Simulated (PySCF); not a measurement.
**Computed structure and properties of [WO3(CN)]−**

System: [WO3(CN)]− (singlet); start: displaced along the imaginary mode (Cs). Method: PySCF 2.14.0, RKS r2SCAN, W def2-SVP with ECP60, O def2-SVP, C def2-SVP, N def2-SVP; non-relativistic Hamiltonian with scalar-relativistic core potentials where named; density fitting; no spin-orbit coupling.

Input of the relaxation:

```python
mol = gto.M(atom='''
W      0.00000     0.27195     0.01359
O      1.69618    -0.30186    -0.21334
O      0.00000     2.01361     0.09533
O     -1.69618    -0.30186    -0.21334
C      0.00000    -2.15928     0.25000
N      0.00000    -3.33246    -0.01430''',
    basis={'W': 'def2-SVP', 'O': 'def2-SVP', 'C': 'def2-SVP', 'N': 'def2-SVP'},
    ecp={'W': 'def2-SVP'},
    charge=-1, spin=0)
mf = dft.RKS(mol, xc='R2SCAN')
mf.grids.atom_grid = (50, 194)
mf = mf.density_fit()  # fitting sets: W def2-universal-JKFIT, O def2-universal-JKFIT, C def2-universal-JKFIT, N def2-universal-JKFIT
mf.conv_tol = 1e-08; mf.max_cycle = 55
mf.kernel(dm0)  # dm0: converged density of the start geometry
# quasi-Newton relaxation in Cartesian coordinates to a largest gradient under 0.00045 Eh/bohr, steps kept in the point group
```

Run from Python with OMP_NUM_THREADS=2; the lines above give its settings. Where DIIS fails, smearing, a level shift and second-order steps follow.
It took 98 s on 2 threads of AMD EPYC 9R45 96-Core Processor (Zen 5) (shared host), from the converged density of the start.

Course of the relaxation:

```tsv
step	energy above end (eV)	largest force component within the symmetry (eV/Å)
0	4.3347	3.047
1	3.3538	2.619
2	2.4588	4.525
3	1.9502	5.046
4	1.3407	2.984
5	1.0488	5.013
6	0.6789	2.397
7	0.3741	1.236
17	0.0025	0.228
18	0.0010	0.083
19	0.0004	0.086
20	0.0002	0.135
21	0.0001	0.023
22	0.0000	0.015
```
(The steps between are left out.)

Relaxed geometry (C3v):

```xyz
6

W     0.0000   -0.0360   -0.2452
O     1.4409    0.1698   -1.2183
O     0.0000    1.0713    1.1119
O    -1.4409    0.1698   -1.2183
C     0.0000   -2.0469    0.5332
N     0.0000   -3.1378    0.9546
```

```
   contact      Å
 W1–O2 (O)  1.751
 W1–O3 (O)  1.752
 W1–O4 (O)  1.751
W1–C5 (CN)  2.156
```

On the finer grid (75, 302):

```yaml
HOMO: -2.51 eV
LUMO: 1.92 eV
Dipole_about_the_centre_of_mass: 0.99 D
Set_of_Mulliken_populations_of_W1_outside_the_core_potential: s 2.43, p 6.38, d 4.01, f 0.20
D3_BJ_dispersion_energy_not_in_the_energies: -0.041 eV
```

| atom | Mulliken (e) | Löwdin (e) | spin (e) |
| --- | --- | --- | --- |
| W1 | 0.98 | 0.08 | 0.00 |
| O2 | -0.47 | -0.26 | 0.00 |
| O3 | -0.47 | -0.26 | 0.00 |
| O4 | -0.47 | -0.26 | 0.00 |
| C5 | -0.38 | -0.19 | 0.00 |
| N6 | -0.19 | -0.11 | 0.00 |

No frequency check is given for this geometry.

Rigid scan of O along the line from its metal:

distance to O2 (Å), energy (eV) and a bar:
```
     1.45      3.707 ##############################
     1.55      1.364 ###########
     1.65      0.285 ##
     1.75      0.000 
     1.85      0.202 ##
     1.95      0.688 ######
     2.05      1.328 ###########
     2.20      2.403 ###################
```

Taking off one CN (charge -1, singlet; the rest: singlet) in vacuum, both parts rigid, costs 5.58 eV; the small basis without counterpoise inflates it.

Rigid scan of CN along the line from its metal:

```tsv
distance to C5 (Å)	energy (eV)
1.86	0.957
1.96	0.365
2.06	0.079
2.16	0.000
2.26	0.060
2.36	0.210
2.56	0.656
2.86	1.426
3.26	2.336
3.76	3.153
```

One start shape was tried, so this needn't be the lowest isomer.
